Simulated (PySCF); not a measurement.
Estimate the missing entries of this data sheet.

Compound: C11H9N.
Numbering: `[cH:1]1[cH:2][cH:3][c:4](-[c:5]2[cH:6][cH:7][cH:8][cH:9][n:10]2)[cH:11][cH:12]1` (hydrogens: H13 on C1; H14 on C2; H15 on C3; H16 on C6; H17 on C7; H18 on C8; H19 on C9; H20 on C11; H21 on C12)

Conformer (atom-mapped SMILES and torsion angles): `[cH:1]1[cH:2][cH:3][c:4](-[c:5]2[cH:6][cH:7][cH:8][cH:9][n:10]2)[cH:11][cH:12]1`: C3–C4–C5–C6 3°.

```json
{"property": "rotational constants A, B, C", "level": "PBE0-D3(BJ)/def2-SVP", "value": "?"}
{"property": "dipole moment", "level": "B3LYP/def2-SVPD", "value": "1.75 D"}
{"property": "HOMO energy", "level": "B3LYP/def2-SVPD", "value": "?"}
{"property": "LUMO energy", "level": "B3LYP/def2-SVPD", "value": "-1.57 eV"}
{"property": "lowest singlet excitation", "level": "TDDFT B3LYP/def2-SVPD", "value": "4.40 eV (282 nm, f = 0.002)"}
{"property": "strongest line among the 10 lowest singlet transitions", "level": "TDDFT B3LYP/def2-SVPD", "value": "S2 at 4.53 eV (274 nm, f = 0.330)"}
{"property": "lowest triplet excitation (Tamm–Dancoff)", "level": "TDA B3LYP/def2-SVPD", "value": "?"}
{"property": "static isotropic polarisability", "level": "B3LYP/def2-SVPD", "value": "140.1 au"}
{"property": "electronic spatial extent ⟨r²⟩ about the centre of nuclear charge", "level": "B3LYP/def2-SVPD", "value": "2255 bohr²"}
{"property": "13C chemical shifts (computed TMS as zero) by class", "level": "GIAO PBE0/pcSseg-1", "value": "159.1 (C5), 155.1 (C9), 141.9 (C7), 141.3 (C4), 135.5 (C1), 133.8 (C2/C12), 131.2 (C3/C11), 126.9 (C8), 121.8 (C6) ppm"}
{"property": "1H chemical shifts (computed TMS as zero) by class", "level": "GIAO PBE0/pcSseg-1", "value": "8.83 (H19), 8.74 (H15/H20), 8.02 (H16), 7.78 (H17), 7.57 (H14/H21), 7.47 (H13), 7.11 (H18) ppm"}
{"property": "isotropic shieldings of nuclei other than C and H, by class", "level": "GIAO PBE0/pcSseg-1", "value": "-80 (N10) ppm"}
{"property": "largest of the computed one-bond spin–spin couplings (means over like bonds)", "level": "B3LYP/pcJ-1, spin–dipole term left out", "value": "13C–1H +186.3 (C9–H19), 13C–1H +171.4 (C8–H18), 13C–1H +167.7 (C7–H17), 13C–1H +167.5 (C3–H15 and 1 like it), 13C–1H +167.3 (C6–H16), 13C–1H +167.0 (C1–H13), 13C–1H +166.7 (C2–H14 and 1 like it) Hz"}
```

The electronic properties come from PySCF, for the isolated species, density fitting. Isolated species at its PBE0-D3(BJ)/def2-SVP geometry (one conformer only). NMR classes are plain means over equivalent atoms (diastereotopic ones count apart unless rotation or inversion swaps them), as if these changed places fast; in this geometry the members of some classes differ.

**Question.** Give the HOMO energy.

**Answer.** -6.48 eV.

**Question.** Give the rotational constants A, B, C.

**Answer.** 2.918, 0.571, 0.477 GHz.

**Question.** The lowest triplet excitation (Tamm–Dancoff)?

**Answer.** 3.31 eV.

No computed singlet falls in the visible range (750 to 380 nm, 1.65 to 3.26 eV); S1 lies 1.14 eV above its blue end. The vertical singlet–triplet gap S1 − T1 is 1.09 eV (TDDFT singlet less Tamm–Dancoff triplet; S1: HOMO−2→LUMO, weight 0.95; T1: HOMO→LUMO, weight 0.89). The 10 singlets span 4.40 to 6.09 eV, and their oscillator strengths add up to 0.70. The rotational constants make it an asymmetric top with κ = (2B − A − C)/(A − C) = -0.92, nearer the prolate limit (−1).

Wall times with 21 atoms in the input: PBE0/pcSseg-1 NMR shielding, 35 s; TDDFT B3LYP/def2-SVPD, 63 s; B3LYP/pcJ-1 indirect spin-spin coupling, 90 s; PBE0-D3(BJ)/def2-SVP geometry optimisation, 2 min. They ran on 2 threads of Intel Xeon Platinum 8488C. This isn't a like-for-like benchmark. The hosts were shared with other jobs.
